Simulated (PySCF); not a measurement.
**(F2In-mu-F)2: shieldings with and without spin–orbit coupling**

Cartesian coordinates in Å; atom numbers follow the order of the lines, from 1:
```xyz
8

In    1.3150    0.6605   -0.8010
F     1.3778    2.5859   -0.6935
F     2.4656   -0.6393   -1.6421
F     0.7225   -0.1017    1.0739
In   -1.2825   -0.6816    0.7794
F    -2.4184    0.6189    1.6387
F    -1.3527   -2.6058    0.6573
F    -0.6891    0.0775   -1.0963
```

[PySCF 2.14 with density-fitted X2C routines: GIAO shieldings; PBE0/pcSseg-1 (x2c-TZVPall-2c with s functions decontracted on In), isolated molecule, Gaussian nuclear model, PBE0-D3(BJ)/def2-SVP geometry]

Equivalent atoms are averaged.

Isotropic shieldings, spin-free X2C:
```tsv
atoms	σ (ppm)
In1/In5	3621
F2/F3/F6/F7	388.3
F4/F8	374.7
```

**Question.** What does spin–orbit coupling add to each value?

**Answer.** 
```json
{"atoms": "In1/In5", "place against the nearest atom past Zn": "itself", "spin change": "+835", "σ, full (ppm)": "4456"}
{"atoms": "F2/F3/F6/F7", "place against the nearest atom past Zn": "bonded", "spin change": "+1.3", "σ, full (ppm)": "389.6"}
{"atoms": "F4/F8", "place against the nearest atom past Zn": "bonded", "spin change": "+1.6", "σ, full (ppm)": "376.3"}
```

Spin change: spin–orbit X2C less spin-free X2C; at a heavy nucleus it also holds the spin-dependent field terms, which shield all compounds of the element alike (a few ppm at F already).

**Question.** How much does spin–orbit coupling lower the total energy, and what happens to the HOMO–LUMO gap?

**Answer.** With screened-nuclear spin–orbit coupling the energy falls by 39.4 eV, nearly all of it in the cores of the heavy atoms; the gap stays at 7.60 eV.

Timing: of two timed runs behind this (inputs of 8 atoms), the shorter needed 2.4 min of wall time and the longer 8 min, on one thread of Arm Neoverse V2. The hosts were shared with other jobs.
